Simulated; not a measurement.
Er XX, configuration [Kr] 4d9 4f3 5f1 (not the ground configuration). All-electron calculation, scalar-relativistic Kohn-Sham, r2SCAN, spin-polarised, spherical densities, finite nucleus; open shells are filled with parallel spins first (spin-orbit coupling, left out, can overturn this in heavy ions); meta-GGA in the generalised Kohn-Sham scheme; Fermi nuclear charge, rms radius 5.2516 fm. Program: a radial shooting solver on a logarithmic mesh with Libxc functionals.

Normalised radial functions P(r) = r R(r), r in bohr:

| r | 4s down | 4p up | 4d down |
|---|---|---|---|
| 0.002501 | 0.2519 | 0.0162 | 0.0002 |
| 0.003761 | 0.3241 | 0.0322 | 0.0005 |
| 0.005656 | 0.3933 | 0.0632 | 0.0015 |
| 0.008437 | 0.4312 | 0.1194 | 0.0043 |
| 0.01269 | 0.3904 | 0.2188 | 0.0128 |
| 0.01908 | 0.2057 | 0.3721 | 0.0363 |
| 0.02869 | -0.1520 | 0.5578 | 0.0968 |
| 0.04315 | -0.5612 | 0.6663 | 0.2343 |
| 0.06489 | -0.6465 | 0.4704 | 0.4882 |
| 0.09758 | -0.0209 | -0.1916 | 0.8051 |
| 0.1467 | 0.8919 | -0.9068 | 0.8841 |
| 0.2207 | 0.6439 | -0.6037 | 0.2635 |
| 0.3318 | -0.9777 | 0.8661 | -0.9333 |
| 0.495 | -1.6872 | 1.6443 | -1.5493 |
| 0.7444 | -0.8001 | 0.9003 | -0.9811 |
| 1.119 | -0.1107 | 0.1559 | -0.2337 |
| 1.684 | -0.0030 | 0.0059 | -0.0147 |
| 2.532 | 0.0000 | 0.0000 | -0.0001 |
| 3.807 | 0.0000 | 0.0000 | 0.0000 |

4s down: eigenvalue -921.22 eV, 3 radial nodes at r = 0.0246, 0.0985, 0.264 bohr, <r> = 0.492 bohr, 90 % of the charge inside 0.700 bohr. 4p up: eigenvalue -810.95 eV, 2 radial nodes at r = 0.0886, 0.266 bohr, <r> = 0.512 bohr, 90 % of the charge inside 0.737 bohr. 4d down: eigenvalue -644.24 eV, 1 radial node at r = 0.243 bohr, <r> = 0.534 bohr, 90 % of the charge inside 0.785 bohr.

Run time: the calculation behind this needed 0.19 s (wall time) on one thread (processor not recorded).
